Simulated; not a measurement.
Calculated with an electronic-structure code (gas phase, PBE0-D4/def2-TZVP geometries, no zero-point term in ΔE). CBS: MP2 limit from def2 TZ/QZ plus the TZ coupled-cluster correction, frozen cores. This one scheme is used for every species. DFT in def2-TZVPP. Each species was taken in one conformer, which may not be the lowest.

Reaction (cleavage of the B–Si bond): `NC[SiH2]BF` + NH₃ → `NBF` + `NC[SiH3]`

```tsv
level	ΔE (kcal/mol)
r2SCAN	-40.2
HF/CBS(def2)	-42.8
```

Q: What does CCSD(T)/CBS give? (Best estimate.)

A: The calculation gave: -39.0 kcal/mol. The listed levels differ from it by -1.2, -3.8 kcal/mol.

Largest T1 diagnostic among the species: 0.012.

From PBE to PBE0 (25 % exact exchange), in def2-TZVPP and without D4, ΔE moves by −1.2 kcal/mol. In def2-TZVPP, CCSD(T) changes the Hartree–Fock value by +3.4 kcal/mol (the triples alone add +0.4 kcal/mol) and MP2 changes it by +1.8 kcal/mol.

CCSD(T)/CBS has its own doubt, a few kJ/mol and more with outer-core shells, so smaller differences from it don't rank the levels.

Wall times of runs on species here: CCSD(T)/def2-TZVPP single point (4 runs), 1.6 s to 2.1 min each. They ran on 2 to 4 threads of various AMD EPYC and Arm Neoverse processors (where recorded). Some shared hosts; development build.
